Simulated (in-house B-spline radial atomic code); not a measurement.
Whole-atom quantities along the 96-electron series, configuration 1s2 2s2 2p6 3s2 3p6 3d10 4s2 4p6 4d10 4f14 5s2 5p6 5d10 5f5/2(6) 5f7/2(4) 6s2 6p6. Breit and QED terms are first order and not part of the total energy; the density at the nucleus is averaged over the nuclear charge. Computed with a B-spline radial code for spherical atoms: Dirac-Hartree-Fock, jj configuration that fills j = l - 1/2 first, finite nuclei.

For ions that NIST doesn't list, the configuration is carried over from the isoelectronic series.

```tsv
ion	Z	E/Z² (Eh)	Σ<r²> (bohr²)	n(0)/Z³ (bohr⁻³)	Lamb diamagnetic shielding (ppm)	repulsion over attraction	Breit energy (eV)	vacuum polarisation (eV)
Cf2+	98	-3.4422	53.526	9.4318	15698.8	0.13455	1255.46	-317.91
Es3+	99	-3.4641	48.37	9.9444	16000.5	0.13342	1303.9	-338.8
Fm4+	100	-3.4861	44.329	10.457	16307.1	0.13224	1353.89	-360.98
Md5+	101	?	?	?	?	?	?	?
No6+	102	-3.5306	38.146	11.661	16938.8	0.12976	1458.9	-410.34
Lr7+	103	-3.5531	35.679	12.264	17263.5	0.12847	1513.94	-437.35
Rf8+	104	-3.5759	33.507	12.971	17596	0.12715	1570.85	-466.54
Db9+	105	-3.5988	31.574	13.728	17936	0.12581	1629.65	-497.81
Sg10+	106	-3.622	29.839	14.539	18284	0.12445	1690.4	-531.33
Bh11+	107	-3.6454	28.269	15.409	18640.3	0.12306	1753.19	-567.28
Hs12+	108	-3.6691	26.841	16.373	19006.1	0.12166	1818.14	-606.03
Mt13+	109	?	?	?	?	?	?	?
Ds14+	110	-3.7171	24.334	18.263	19763	0.11882	1954.45	-690.86
Rg15+	111	-3.7416	23.227	19.426	20158.7	0.11737	2026.28	-738.73
Cn16+	112	-3.7664	22.201	20.617	20564.9	0.11591	2100.55	-789.85
Fl18+	114	-3.8171	20.361	23.294	21414.4	0.11294	2257.11	-904.18
Mc19+	115	-3.8431	19.533	24.849	21860.2	0.11142	2339.74	-968.5
Lv20+	116	?	?	?	?	?	?	?
Ts21+	117	-3.8963	18.029	28.223	22794.9	0.10836	2514.12	-1111.93
Og22+	118	-3.9236	17.345	30.143	23287.2	0.10681	2606.32	-1192.56
```

Task: Fill in the row of Md5+.

Result: E/Z² (Eh): -3.5083; Σ<r²> (bohr²): 40.989; n(0)/Z³ (bohr⁻³): 11.039; Lamb diamagnetic shielding (ppm): 16619.8; repulsion over attraction: 0.13102; Breit energy (eV): 1405.55; vacuum polarisation (eV): -384.83.

Task: Fill in the row of Mt13+.

Result: E/Z² (Eh): -3.6929; Σ<r²> (bohr²): 25.535; n(0)/Z³ (bohr⁻³): 17.263; Lamb diamagnetic shielding (ppm): 19379.3; repulsion over attraction: 0.12025; Breit energy (eV): 1885.12; vacuum polarisation (eV): -646.82.

Task: Fill in the row of Lv20+.

Result: E/Z² (Eh): -3.8694; Σ<r²> (bohr²): 18.757; n(0)/Z³ (bohr⁻³): 26.445; Lamb diamagnetic shielding (ppm): 22319.3; repulsion over attraction: 0.1099; Breit energy (eV): 2425.29; vacuum polarisation (eV): -1037.29.

Task: With what power of Z does the column «Breit energy (eV)» change over this range?

Result: A fit of the logarithm of its size against log Z from Z = 98 to 118 has slope 3.93.

Timing: 20 timed runs behind this took 1.3 to 2.3 s of wall time each (median 1.6 s), on one thread (processor not recorded).
